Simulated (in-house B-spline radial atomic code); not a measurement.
## RPA and G0W0 on Hartree-Fock: Ac3+

Configuration [Xe] 4f14 5d10 6s2 6p6, mean-field start Hartree-Fock. Computed with a B-spline radial code for spherical atoms: all electrons, scalar-relativistic (spin-free one-electron X2C), finite nucleus, each spin shell either full or empty, empty states to l = 9 with an (l + 1/2)⁻⁴ tail; G0W0 by contour deformation at full frequency.

Without the two-electron picture change, the correlation of inner shells comes somewhat too large for so heavy an element.

Spin-orbit coupling, left out, splits p levels strongly here.

Command:
```bash
python run_gw.py task.json out
```
Settings (radii: box in bohr, nucleus in fm):
```
Z                        89
electrons                86
configuration            [Xe] 4f14 5d10 6s2 6p6
hamiltonian              x2c
method                   hf
lmax                     9
rms_radius               5.66974
spin_polarised           False
box_radius               14.14
intervals                67
```

Run time, properties included: 5 s on 1 thread of Arm Neoverse V1, with other jobs on the host.

Energies (hartree):

```csv
term,value
mean-field total,-25703.63473
Hartree-Fock functional on these orbitals,-25703.63473
direct second order,-8.1667
second-order exchange,2.028
SOSEX correction,1.9378
```

What is the RPA correlation energy, and what remains with SOSEX?

RPA gives -7.3633 hartree (-2.33 eV per electron); RPA + SOSEX gives -5.4255, and the second-order doubles (MP2) -6.1388 hartree. SOSEX takes back 26 % of the RPA value.

Quasi-particle levels (eV):

```
level  occupied  mean field  Σx - vxc     Σc  QP weight     G0W0
   6p       yes      -46.60      0.00      ?          ?        ?
   6s       yes      -71.34      0.00   2.23      0.858   -69.11
   7s        no     -16.540      0.00  -0.88      0.987  -17.424
```

G0W0 = mean field + (Σx - vxc) + Σc, with Σc (partial-wave tail included) taken at the quasi-particle energy. Only the outer levels were computed. Levels of low weight are left out.

Where does G0W0 put 6p?

At -47.56 eV, with Σc = -0.95 eV and a quasi-particle weight of 0.964. The tabulated removal energy is 44.8 ± 1.4 eV (NIST, semi-empirical); the calculation leaves out spin-orbit coupling, Breit and QED terms, and what these don't explain is the method's own error.
